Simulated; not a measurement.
Ideal-gas functions of FH3NOY, SMILES `[NH2][Y]([OH])[F]` at 800 K and 1 bar, from a frequency run at PBE0-D4/def2-TZVP.

Molar mass 140.93 g/mol, point group Cs (symmetry number 1), electronic degeneracy 1, moments of inertia 111.466, 120.819, 232.285 u Å². Harmonic wavenumbers (cm⁻¹, unscaled): 55, 125, 132, 285, 359, 424, 432, 543, 560, 575, 628, 1556, 3535, 3619, 4000.

Use S(trans) = R[1.5 ln M + 2.5 ln T − 1.1517]; rotational temperatures θ = 24.2544 K / I; S(rot) = R[ln(√π/σ · √(T³/θAθBθC)) + 1.5]; for each mode x = 1.438777 ν̃/T, S = R[x/(eˣ − 1) − ln(1 − e⁻ˣ)] and H = RT x/(eˣ − 1); 1 cm⁻¹ = 0.0119627 kJ/mol; R = 8.31446 J/(mol·K).

Q: By hand: the entropy, in J/(mol·K).

A: Translation 191.1. Rotation: θ = 0.2176, 0.2007, 0.1044 K, giving 123.0. Vibration, mode by mode: 27.55, 20.74, 20.29, 13.96, 12.09, 10.77, 10.62, 8.83, 8.60, 8.40, 7.73, 2.03, 0.11, 0.09, 0.05, in all 151.9. Electronic 0.0. Sum 466.0 J/(mol·K).

Q: By hand: H − E and G − E in kJ/mol, counted from the electronic energy.

A: Zero-point energy ½ × 16828 × 0.0119627 = 100.7; thermal vibration 53.4; translation, rotation and pV give 4 RT = 26.6. H − E = 180.7 kJ/mol, and G − E = 180.7 − 800 × 466.0/1000 = -192.1 kJ/mol.

Vibration gives 33 % of the entropy, 68.6 J/(mol·K) of it from the modes under 150 cm⁻¹: soft modes count most, and the harmonic formula is weakest for them. The sum counts one conformer and one mirror image; others add a mixing term.

Wall times of runs on this molecule (7 atoms): PBE0-D4/def2-TZVP relaxation, 54 s; PBE0-D4/def2-TZVP vibrational analysis, 2.1 min. They ran on 2 threads (processor not recorded). The program was a development build.
